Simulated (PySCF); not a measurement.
## Electron correlation in La²⁺ (lanthanum, charge +2)

[Xe] 4f1, 2F determinant (an excited configuration). Computed with PySCF 2.14 in cc-pVDZ-X2C (8s7p5d3f1g, 84 functions), with the spin-free X2C one-electron Hamiltonian (Gaussian nucleus). Frozen: [Ar] 3d10; 27 electrons correlated.

```json
{"level": "CCSD", "correlation energy (mhartree)": "-641.36"}
{"level": "(T)", "correlation energy (mhartree)": "-14.04"}
{"level": "CCSD(T)", "correlation energy (mhartree)": "-655.40"}
```

Diagnostics: T1 = 0.0071, D1 = 0.0501, largest double amplitude 0.025.

Q: Is a single reference adequate?

A: Yes, within this model without spin-orbit coupling: T1 lies below 0.03 and no double amplitude reaches 0.07.

This basis was not built for core-valence correlation, so the inner-shell part is incomplete.
